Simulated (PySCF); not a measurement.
Cartesian coordinates in Å; atom numbers follow the order of the lines, from 1:
```xyz
14

Al   -0.967   -0.233    0.054
C    -2.844   -0.658    0.149
O    -0.216    0.552   -1.278
Si    1.375    0.966   -1.476
O     2.214    0.486   -0.120
Si    1.802   -0.251    1.316
O     0.178   -0.569    1.291
H    -3.412    0.205    0.536
H    -3.036   -1.506    0.823
H    -3.254   -0.896   -0.845
H     1.942    0.266   -2.661
H     1.504    2.441   -1.625
H     2.570   -1.520    1.441
H     2.124    0.672    2.440
```

Geometry: PBE0-D3(BJ)/def2-SVP; GIAO shifts from PySCF 2.14, gas phase, non-relativistic, averaged over equivalent atoms.

At B3LYP/pcSseg-1 (pcSseg-2 on Al) (194 basis functions, 64 s wall time on 1 thread of an Intel Xeon, shared host):
| atoms | δ (ppm) |
| --- | --- |
| Al1 | 157.8 |
| C2 | -19.2 |
| O3/O7 | 114.1 |
| O5 | 101.2 |
| Si4/Si6 | -38.8 |
| H11/H12/H13/H14 | 5.10 |
| H8/H9/H10 | -0.22 |

δ = σ(ref) − σ, references computed at the same level: ²⁷Al (σ = 571.15 ppm) against [Al(H2O)6]3+; ¹³C (σ = 179.24 ppm), ²⁹Si (σ = 337.86 ppm), ¹H (σ = 31.38 ppm) vs TMS; H2O for ¹⁷O (σ = 334.04 ppm).

**Question.** Estimate the result of repeating the calculation with PBE/pcSseg-1 (pcSseg-2 on Al).

**Answer.** 
```
          atoms  δ at PBE/pcSseg-1 (pcSseg-2 on Al)  change
            Al1                               152.1    -5.7
             C2                               -19.1    +0.1
          O3/O7                               127.6   +13.5
             O5                               113.2   +12.0
        Si4/Si6                               -32.6    +6.2
H11/H12/H13/H14                                5.48   +0.38
      H8/H9/H10                               -0.22   +0.00
```

References, each an isolated molecule treated in the same way: [Al(H2O)6]3+ for ²⁷Al (560.82 ppm); TMS for ¹³C (180.03 ppm) and ²⁹Si (334.61 ppm) and ¹H (31.20 ppm); ¹⁷O (334.63 ppm) vs H2O.

The largest change is at O3/O7 (oxygen bonded to Al, Si). Cost: 194 basis functions, 93 s wall time on 1 thread of an Intel Xeon, shared host.

Experimental scales use liquid or dissolved standards, which lie at an offset from isolated H2O (liquid H2O: subtract about 36 ppm).
